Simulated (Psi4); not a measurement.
C$_{4}$H$_{11}$AlClN (SMILES CC[N](CC)[AlH][Cl]), singlet, geometry from GFN2-xTB (such geometries of metal compounds can be far from the true shape), atoms displaced at random by about 0.03 Å a coordinate; R2SCAN/STO-3G, gradient (Psi4 1.11).

Input for Psi4:
```
memory 2 GB

molecule mol {
0 1
Al   -0.122574    0.304304    1.284121
Cl   -2.009562    0.197202    1.847720
H     0.951143    0.349726    2.337085
N     0.442741    0.443678   -0.469133
C     1.908273    0.423917   -0.579137
C     2.471633   -1.034869   -0.617282
C    -0.316312    0.454672   -1.612705
C    -0.338152   -0.873147   -2.414913
H     2.175826    0.867085   -1.617324
H     2.363773    0.918177    0.225908
H     3.637512   -0.996962   -0.603064
H     2.219584   -1.489823    0.331151
H     2.134240   -1.578780   -1.448147
H    -1.350965    0.637974   -1.316122
H    -0.027435    1.321023   -2.268836
H    -0.602952   -1.664352   -1.780126
H    -1.113773   -0.869987   -3.232124
H     0.619637   -1.015134   -2.891417
symmetry c1
no_reorient
no_com
}

set {
  basis sto-3g
  reference rks
}

gradient('r2scan')
print_variables()
```

Output, abridged:

```
gradient() will perform analytic gradient computation.

   => Loading Basis Set <=

    Name: STO-3G
    Role: ORBITAL
    Keyword: BASIS

         ---------------------------------------------------------
                                   SCF
               by Justin Turney, Rob Parrish, Andy Simmonett
                          and Daniel G. A. Smith
                              RKS Reference
         ---------------------------------------------------------

  ==> Geometry <==

    Molecular point group: c1
    Full point group: C1

    Geometry (in Angstrom), charge = 0, multiplicity = 1:

       Center              X                  Y                   Z               Mass
    ------------   -----------------  -----------------  -----------------  -----------------
         AL          -0.122574000000     0.304304000000     1.284121000000    26.981538530000
         CL          -2.009562000000     0.197202000000     1.847720000000    34.968852682000
         H            0.951143000000     0.349726000000     2.337085000000     1.007825032230
         N            0.442741000000     0.443678000000    -0.469133000000    14.003074004430
         C            1.908273000000     0.423917000000    -0.579137000000    12.000000000000
         C            2.471633000000    -1.034869000000    -0.617282000000    12.000000000000
         C           -0.316312000000     0.454672000000    -1.612705000000    12.000000000000
         C           -0.338152000000    -0.873147000000    -2.414913000000    12.000000000000
         H            2.175826000000     0.867085000000    -1.617324000000     1.007825032230
         H            2.363773000000     0.918177000000     0.225908000000     1.007825032230
         H            3.637512000000    -0.996962000000    -0.603064000000     1.007825032230
         H            2.219584000000    -1.489823000000     0.331151000000     1.007825032230
         H            2.134240000000    -1.578780000000    -1.448147000000     1.007825032230
         H           -1.350965000000     0.637974000000    -1.316122000000     1.007825032230
         H           -0.027435000000     1.321023000000    -2.268836000000     1.007825032230
         H           -0.602952000000    -1.664352000000    -1.780126000000     1.007825032230
         H           -1.113773000000    -0.869987000000    -3.232124000000     1.007825032230
         H            0.619637000000    -1.015134000000    -2.891417000000     1.007825032230

  Running in c1 symmetry.

  Rotational constants: A =      0.08657  B =      0.03307  C =      0.02686 [cm^-1]
  Rotational constants: A =   2595.16786  B =    991.27984  C =    805.20511 [MHz]
  Nuclear repulsion =  437.701840532124777

  Charge       = 0
  Multiplicity = 1
  Electrons    = 72
  Nalpha       = 36
  Nbeta        = 36

  ==> Algorithm <==

  SCF Algorithm Type is DF.
  DIIS enabled.
  MOM disabled.
  Fractional occupation disabled.
  Guess Type is SAD.
  Energy threshold   = 1.00e-08
  Density threshold  = 1.00e-08
  Integral threshold = 1.00e-12

  ==> Primary Basis <==

  Basis Set: STO-3G
    Blend: STO-3G
    Number of shells: 36
    Number of basis functions: 54
    Number of Cartesian functions: 54
    Spherical Harmonics?: true
    Max angular momentum: 1

  ==> DFT Potential <==

   => LibXC <=

    Version 7.1.2
    S. Lehtola, C. Steigemann, M. J. T. Oliveira, and M. A. L. Marques,  SoftwareX 7, 1–5 (2018) (10.1016/j.softx.2017.11.002)

   => Composite Functional: R2SCAN <=

    r2SCAN Meta-GGA XC Functional  (0.1021/acs.jpclett.0c02405)
    J. W. Furness, A. D. Kaplan, J. Ning, J. P. Perdew, J. Sun  J. Phys. Chem. Lett.  11, 8208–8215, 2020

    Deriv               =              1
    GGA                 =           TRUE
    Meta                =           TRUE

    Exchange Hybrid     =          FALSE
    MP2 Hybrid          =          FALSE

   => Exchange Functionals <=

    1.0000   XC_MGGA_X_R2SCAN

   => Correlation Functionals <=

    1.0000   XC_MGGA_C_R2SCAN

   => LibXC Density Thresholds  <==

    XC_MGGA_C_R2SCAN:  1.00E-15
    XC_MGGA_X_R2SCAN:  1.00E-11

   => Molecular Quadrature <=

    Radial Scheme          =       TREUTLER
    Pruning Scheme         =           NONE
    Nuclear Scheme         =       TREUTLER

    Blocking Scheme        =         OCTREE
    BS radius alpha        =              1
    Pruning alpha          =              1
    Radial Points          =             75
    Spherical Points       =            302
    Total Points           =         375061
    Total Blocks           =           2824
    Max Points             =            256
    Max Functions          =             50
    Weights Tolerance      =       1.00E-15

   => Loading Basis Set <=

    Name: (STO-3G AUX)
    Role: JKFIT
    Keyword: DF_BASIS_SCF

  ==> Integral Setup <==

  SCF_SUBTYPE=INCORE selected. In-core MEM_DF algorithm will be used.
  Using in-core AOs.

  ==> MemDFJK: Density-Fitted J/K Matrices <==

    J tasked:                   Yes
    K tasked:                    No
    wK tasked:                   No
    Algorithm:                 Core
    Schwarz Cutoff:           1E-12
    Mask sparsity (%):       3.7037
    Fitting Condition:        1E-10

   => Auxiliary Basis Set <=

  Basis Set: (STO-3G AUX)
    Blend: DEF2-UNIVERSAL-JKFIT
    Number of shells: 267
    Number of basis functions: 831
    Number of Cartesian functions: 979
    Spherical Harmonics?: true
    Max angular momentum: 4

  Minimum eigenvalue in the overlap matrix is 2.0395976606E-01.
  Reciprocal condition number of the overlap matrix is 7.9997999976E-02.
    Using symmetric orthogonalization.

  ==> Pre-Iterations <==

  SCF Guess: Superposition of Atomic Densities via on-the-fly atomic UHF (no occupation information).

   -------------------------
    Irrep   Nso     Nmo
   -------------------------
     A         54      54
   -------------------------
    Total      54      54
   -------------------------

  ==> Iterations <==

[...]
  @DF-RKS Final Energy:  -905.83591586016303
    Total Energy =                       -905.8359158601630270
[...]
                       Andy Simmonett, and Alex Sokolov
         ------------------------------------------------------------

  ==> Geometry <==

    Molecular point group: c1
    Full point group: C1

    Geometry (in Angstrom), charge = 0, multiplicity = 1:

       Center              X                  Y                   Z               Mass
    ------------   -----------------  -----------------  -----------------  -----------------
         AL          -0.122574000000     0.304304000000     1.284121000000    26.981538530000
         CL          -2.009562000000     0.197202000000     1.847720000000    34.968852682000
         H            0.951143000000     0.349726000000     2.337085000000     1.007825032230
         N            0.442741000000     0.443678000000    -0.469133000000    14.003074004430
         C            1.908273000000     0.423917000000    -0.579137000000    12.000000000000
         C            2.471633000000    -1.034869000000    -0.617282000000    12.000000000000
         C           -0.316312000000     0.454672000000    -1.612705000000    12.000000000000
         C           -0.338152000000    -0.873147000000    -2.414913000000    12.000000000000
         H            2.175826000000     0.867085000000    -1.617324000000     1.007825032230
         H            2.363773000000     0.918177000000     0.225908000000     1.007825032230
         H            3.637512000000    -0.996962000000    -0.603064000000     1.007825032230
         H            2.219584000000    -1.489823000000     0.331151000000     1.007825032230
         H            2.134240000000    -1.578780000000    -1.448147000000     1.007825032230
         H           -1.350965000000     0.637974000000    -1.316122000000     1.007825032230
         H           -0.027435000000     1.321023000000    -2.268836000000     1.007825032230
         H           -0.602952000000    -1.664352000000    -1.780126000000     1.007825032230
         H           -1.113773000000    -0.869987000000    -3.232124000000     1.007825032230
         H            0.619637000000    -1.015134000000    -2.891417000000     1.007825032230

  Nuclear repulsion =  437.701840532124777

  ==> Basis Set <==

  Basis Set: STO-3G
    Blend: STO-3G
    Number of shells: 36
    Number of basis functions: 54
    Number of Cartesian functions: 54
    Spherical Harmonics?: true
    Max angular momentum: 1

  ==> DFJKGrad: Density-Fitted SCF Gradients <==

    Gradient:                    1
    J tasked:                  Yes
    K tasked:                   No
    wK tasked:                  No
    Integrals threads:           1
    Schwarz Cutoff:          1E-12
    Fitting Condition:       1E-10

   => Auxiliary Basis Set <=

  Basis Set: (STO-3G AUX)
    Blend: DEF2-UNIVERSAL-JKFIT
    Number of shells: 267
    Number of basis functions: 831
    Number of Cartesian functions: 979
    Spherical Harmonics?: true
    Max angular momentum: 4

  ==> DFT Potential <==

   => LibXC <=

    Version 7.1.2
    S. Lehtola, C. Steigemann, M. J. T. Oliveira, and M. A. L. Marques,  SoftwareX 7, 1–5 (2018) (10.1016/j.softx.2017.11.002)

   => Composite Functional: R2SCAN <=

    r2SCAN Meta-GGA XC Functional  (0.1021/acs.jpclett.0c02405)
    J. W. Furness, A. D. Kaplan, J. Ning, J. P. Perdew, J. Sun  J. Phys. Chem. Lett.  11, 8208–8215, 2020

    Deriv               =              1
    GGA                 =           TRUE
    Meta                =           TRUE

    Exchange Hybrid     =          FALSE
    MP2 Hybrid          =          FALSE

   => Exchange Functionals <=

    1.0000   XC_MGGA_X_R2SCAN

   => Correlation Functionals <=

    1.0000   XC_MGGA_C_R2SCAN

   => LibXC Density Thresholds  <==

    XC_MGGA_C_R2SCAN:  1.00E-15
    XC_MGGA_X_R2SCAN:  1.00E-11

   => Molecular Quadrature <=

    Radial Scheme          =       TREUTLER
    Pruning Scheme         =           NONE
    Nuclear Scheme         =       TREUTLER

    Blocking Scheme        =         OCTREE
    BS radius alpha        =              1
    Pruning alpha          =              1
    Radial Points          =             75
    Spherical Points       =            302
    Total Points           =         375061
    Total Blocks           =           2824
    Max Points             =            256
    Max Functions          =             50
    Weights Tolerance      =       1.00E-15

  -Total Gradient:
     Atom            X                  Y                   Z
    ------   -----------------  -----------------  -----------------
       1       -0.074656412715    -0.007535886140     0.055381845265
       2        0.056672623710     0.003296484990    -0.010814384726
       3        0.004297948205     0.000478960067     0.004091403154
       4       -0.020055006826    -0.000951781735    -0.150226724550
       5        0.008734887662     0.029508921778     0.098519446052
       6       -0.073390111641    -0.036158991670    -0.041136059902
       7        0.045727711323    -0.015438364513     0.068996699826
       8        0.017825407355    -0.030959663023     0.051128635176
       9        0.001831178285     0.000816035967    -0.037168932576
      10       -0.022379896795    -0.030447782569    -0.033988256767
      11        0.043206357974     0.001335419656     0.007846652251
      12        0.009455676061     0.016100081521    -0.007690167392
      13        0.014363034111     0.024514124424     0.030171861516
      14        0.014161895043    -0.004938153172    -0.001595114555
      15        0.001787041623     0.010579937118     0.003937007683
      16        0.002503444022     0.036182574776    -0.028437882503
      17       -0.013622437303    -0.006727600431    -0.014020589071
      18       -0.013100729884     0.010241789856     0.004063196640

  Variable Map:
  ----------------------------------------------------------------------------
[...]
  Array Variable Map:
  ----------------------------------------------------------------------------
[...]
[...]
```
